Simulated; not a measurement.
All-electron atom: Bk+ in [Rn] 5f9 7s1. Calculated with a radial shooting solver on a logarithmic mesh with Libxc functionals: Dirac Kohn-Sham, PW91, spin-unpolarised, spherical densities, point nucleus; open shells fill j = l - 1/2 first.

Radial electron density D(r) = 4 pi r^2 rho(r):

| r (bohr) | D(r) (e/bohr) |
|---|---|
| 0.001338 | 44.33 |
| 0.001571 | 53.09 |
| 0.001843 | 63.07 |
| 0.002163 | 74.24 |
| 0.002538 | 86.45 |
| 0.002979 | 99.41 |
| 0.003496 | 112.7 |
| 0.004102 | 125.5 |
| 0.004775 | 136.7 |
| 0.005604 | 146.3 |
| 0.006576 | 152.8 |
| 0.007717 | 155.5 |
| 0.009056 | 154.1 |
| 0.01063 | 149.3 |
| 0.01247 | 142.7 |
| 0.01464 | 136.9 |
| 0.01718 | 135.1 |
| 0.01999 | 139.3 |
| 0.02346 | 150.8 |
| 0.02754 | 167.0 |
| 0.03231 | 182.4 |
| 0.03792 | 190.1 |
| 0.0445 | 185.9 |
| 0.05222 | 172.1 |
| 0.06128 | 158.1 |
| 0.07191 | 155.2 |
| 0.08372 | 166.1 |
| 0.09825 | 182.5 |
| 0.1153 | 185.8 |
| 0.1353 | 166.7 |
| 0.1588 | 136.6 |
| 0.1863 | 119.5 |
| 0.2187 | 125.4 |
| 0.2566 | 137.5 |
| 0.3011 | 130.9 |
| 0.3505 | 103.6 |
| 0.4114 | 70.80 |
| 0.4827 | 51.97 |
| 0.5665 | 47.10 |
| 0.6648 | 44.63 |
| 0.7801 | 37.83 |
| 0.9155 | 28.82 |
| 1.074 | 21.37 |
| 1.261 | 16.12 |
| 1.468 | 12.09 |
| 1.722 | 8.230 |
| 2.021 | 5.001 |
| 2.372 | 2.746 |
| 2.784 | 1.443 |
| 3.267 | 0.7809 |
| 3.833 | 0.4410 |
| 4.498 | 0.2389 |
| 5.279 | 0.1128 |
| 6.146 | 0.04640 |
| 7.212 | 0.01415 |
| 8.463 | 0.002860 |
| 9.932 | 0.0003778 |

D(r) has 4 maxima, at r = 0.00790, 0.0388, 0.109, 0.267 bohr, and minima at 0.0168, 0.0685, 0.192 bohr, inside which lie 2.11, 10.83, 30.25 electrons.

Run time: the run behind this took 0.34 s of wall time on one thread (processor not recorded).
